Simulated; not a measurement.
Cost and result for the atomization energy of CH₆O₂Sn (`[CH3][SnH]([OH])[OH]`) (10 atoms, 9 bonds).

```csv
atom,x (Å),y (Å),z (Å)
C1,0.6069,-1.4296,-0.3454
Sn2,-0.3357,0.2594,0.5224
O3,0.9223,1.7506,0.7768
O4,-1.6201,0.8265,-0.8556
H5,-0.0636,-2.2883,-0.3126
H6,1.5237,-1.6642,0.1947
H7,0.8424,-1.2012,-1.3848
H8,-1.0859,0.1259,2.0470
H9,1.3493,2.0270,-0.0373
H10,-2.1392,1.5938,-0.6051
```

Total charge 0; spin multiplicity 1. Correlated methods include outer-core shells of Sn, which these sets cover unevenly. Sn takes the def2 core potential. Geometry: relaxed with PBE0-D4/def2-TZVP. It is one conformer, not always the lowest. Program: an electronic-structure code. Hardware: A = 2 threads of an AMD EPYC 7R13 on a shared host; B = 2 threads of an AMD EPYC 7R13 on a shared host and a share of an NVIDIA H100 80 GB. Times are those of one run each, without the atoms' runs, and a repeat can differ threefold. Electronic energies, without spin–orbit coupling; frozen cores. CCSD(T)/CBS adds CCSD(T) − MP2 in def2-TZVPP to the MP2 limit, and its time is that of the two runs behind it. T1 = 0.013. With those shells the extrapolation isn't a true limit. B3LYP takes the VWN-RPA correlation (the form of Gaussian; ORCA's B3LYP/G).

CCSD(T)/CBS is a level of theory with its own doubt, some kJ/mol a heavy atom from the limit and from the frozen cores, so smaller differences don't rank the functionals.

| level | functions | wall time | atomization (kJ/mol) | difference from CCSD(T)/CBS | per bond |
| --- | --- | --- | --- | --- | --- |
| PBE-D4/def2-TZVPP (with forces) [A] | 227 | 3.3 s | 3428.2 | 1.9 | 0.2 |
| MP2/def2-QZVPP [B] | 433 | 4 s | 3424.9 | -1.4 | -0.1 |
| CCSD(T)/def2-TZVPP [B] | 227 | 5.5 s | 3318.0 | -108.3 | -12.0 |
| r2SCAN-D4/def2-TZVPP (with forces) [A] | 227 | 5.5 s | 3383.3 | -43.0 | -4.8 |
| PBE0-D4/def2-TZVPP [A] | 227 | 6 s | 3347.8 | -78.5 | -8.7 |
| B2PLYP/def2-TZVPP [A] | 227 | 7 s | 3342.8 | -83.5 | -9.3 |
| B3LYP-D4/def2-TZVPP (with forces) [A] | 227 | 8 s | 3366.8 | -59.5 | -6.6 |
| CCSD(T)/CBS(def2) | – | 9.5 s | 3426.3 | 0.0 | 0.0 |
| ωB97X-V/def2-TZVPP [A] | 227 | 12 s | 3397.9 | -28.4 | -3.1 |
| ωB97M-V/def2-TZVPP (with forces) [A] | 227 | 12 s | 3387.5 | -38.8 | -4.3 |

From PBE to PBE0 (25 % exact exchange), in def2-TZVPP and without D4, the atomization energy moves by −77.8 kJ/mol: exact exchange takes away binding that semilocal exchange gives to molecules. In def2-TZVPP, CCSD(T) changes the Hartree–Fock value by +974.3 kJ/mol (the triples alone add +55.6 kJ/mol) and MP2 changes it by +1016.0 kJ/mol; breaking electron pairs costs correlation energy, which Hartree–Fock lacks. The D4 term adds +27.3 kJ/mol with B3LYP and +14.4 kJ/mol with PBE0; it sums over pairs of atoms, weighted by their polarisabilities, and B3LYP, whose exchange is more repulsive, gets the larger term.

Spin–orbit coupling would lower the free Sn atoms strongly, and the atomization energy with them, by more than many differences here. For some Ge, Se and Sn compounds the MP2-based and the directly extrapolated limit differ by 10 to 25 kJ/mol.
